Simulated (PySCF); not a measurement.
Electrostatic solvation of a mixed set.

Computed with PySCF at PBE0/pcSseg-1, non-relativistic, each on one gas-phase PBE0-D3(BJ)/def2-SVP geometry that isn't relaxed in the solvent. The solvent is an IEF-PCM continuum (cavity from Bondi-type radii × 1.2). The model holds no explicit solvent molecules, cavitation or dispersion.

Question: Order them by E(solvent) − E(gas) in dichloromethane (ε = 8.93), most negative first (kcal/mol).
A. `C#C[SiH2-]`
B. `[SiH3:1][O:2]/[CH:3]=[CH:4]\[c:5]1[cH:6][cH:7][cH:8][s:9]1` with Si1–O2–C3–C4 -179°, C3–C4–C5–C6 180°
C. `[CH2:1]=[C:2]([O:3][SiH3:4])[c:5]1[cH:6][cH:7][cH:8][s:9]1` with C1–C2–O3–Si4 0°, C1–C2–C5–C6 2°

Answer: A (-51.3), B (-4.3), C (-3.6).

```csv
SMILES,charge,ΔE (kcal/mol),polarisation term (kcal/mol),HOMO shift (eV),dipole gas (D),dipole solvent (D),atoms
C#C[SiH2-],-1,-51.3,-52.3,-4.32,–,–,6
[SiH3]O/C=C\c1cccs1,0,-4.3,-4.9,-0.11,1.56,1.97,17
C=C(O[SiH3])c1cccs1,0,-3.6,-4.0,-0.07,0.55,0.82,17
```

The ion comes first with 51.3 kcal/mol, the neutral species gain 4.3 at most. The polarisation term is half the interaction of the solute with the induced surface charges. No dipole is given for ions, as it depends on the origin.

Time and hardware: 6 timed runs behind this (PBE0/pcSseg-1 NMR shielding; inputs of 6 to 17 atoms) took 2.9 s to 2.1 min of wall time each (median 52 s), on one thread of Arm Neoverse V1 or Intel Xeon at 2.5 GHz (where recorded). Some hosts were shared with other jobs, which can slow a run.
